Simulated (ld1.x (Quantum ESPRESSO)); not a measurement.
**Cutoff test, Ti, TM semilocal**

ld1.x (Quantum ESPRESSO) 7.5 input, shortened:

```
&input
   title='Ti', zed=22., rel=1, dft='BLYP', iswitch=3,
   config='[Ar] 3d2 4s2 4p0 4f-2'
 /
 &inputp
   pseudotype=1, tm=.true., lloc=2,
   nlcc=.true., rcore=0.60
 /
4
4S  1  0   2.00   0.00  2.15  2.15  0.0
3P  2  1   6.00   0.00  1.15  1.15  0.0
4F  4  3  -2.00  -0.15  2.35  2.35  0.0
3D  3  2   2.00   0.00  1.45  1.45  0.0
 &test
   configts(1)='3p6 3d2 4s2 4p0'
 /
```

The pseudo-atom Hamiltonian at the reference potential is diagonalised in spherical Bessel functions j_l(qr) that vanish at 20 bohr, with q² up to the cutoff. All-electron valence levels (Ry): 4s -0.3187, 3p -2.8393, 4p -0.0984, 3d -0.3040.

Task: How do the lowest levels (Ry) of each channel move with the cutoff, and are there ghosts?

Result:

```json
{"cutoff (Ry)": "8", "s #1": "-0.3056", "p #1": "-1.6654", "p #2": "-0.0464", "f #1": "0.0972", "f #2": "0.2212", "d #1": "0.0309", "d #2": "0.0931", "Σ f·Δε (mRy)": "7740.1"}
{"cutoff (Ry)": "15", "s #1": "-0.3166", "p #1": "-2.4915", "p #2": "-0.0803", "f #1": "0.0972", "f #2": "0.2212", "d #1": "0.0272", "d #2": "0.0833", "Σ f·Δε (mRy)": "2753.6"}
{"cutoff (Ry)": "25", "s #1": "-0.3177", "p #1": "-2.7930", "p #2": "-0.0957", "f #1": "0.0972", "f #2": "0.2212", "d #1": "0.0117", "d #2": "0.0634", "Σ f·Δε (mRy)": "911.9"}
{"cutoff (Ry)": "40", "s #1": "-0.3185", "p #1": "-2.8339", "p #2": "-0.0985", "f #1": "0.0972", "f #2": "0.2212", "d #1": "-0.1176", "d #2": "0.0435", "Σ f·Δε (mRy)": "405.9"}
{"cutoff (Ry)": "50", "s #1": "-0.3186", "p #1": "-2.8343", "p #2": "-0.0986", "f #1": "0.0972", "f #2": "0.2212", "d #1": "-0.2151", "d #2": "0.0411", "Σ f·Δε (mRy)": "208.3"}
{"cutoff (Ry)": "70", "s #1": "-0.3186", "p #1": "-2.8376", "p #2": "-0.0987", "f #1": "0.0972", "f #2": "0.2212", "d #1": "-0.2917", "d #2": "0.0401", "Σ f·Δε (mRy)": "35.3"}
{"cutoff (Ry)": "100", "s #1": "-0.3187", "p #1": "-2.8392", "p #2": "-0.0988", "f #1": "0.0972", "f #2": "0.2212", "d #1": "-0.3038", "d #2": "0.0399", "Σ f·Δε (mRy)": "1.1"}
{"cutoff (Ry)": "140", "s #1": "-0.3187", "p #1": "-2.8393", "p #2": "-0.0988", "f #1": "0.0972", "f #2": "0.2212", "d #1": "-0.3040", "d #2": "0.0399", "Σ f·Δε (mRy)": "0.5"}
{"cutoff (Ry)": "400", "s #1": "-0.3187", "p #1": "-2.8394", "p #2": "-0.0988", "f #1": "0.0972", "f #2": "0.2212", "d #1": "-0.3040", "d #2": "0.0399", "Σ f·Δε (mRy)": "0.0"}
```

Result: no extra level below or beside the all-electron valence levels (s, p, f, d tested); the semilocal form is local in each channel, so this says nothing of the separable form that plane-wave codes build from it; 10 mRy is reached at 90 Ry and 1 mRy at 110 Ry.

The run behind this took 1.5 s of wall time on one thread (processor not recorded).
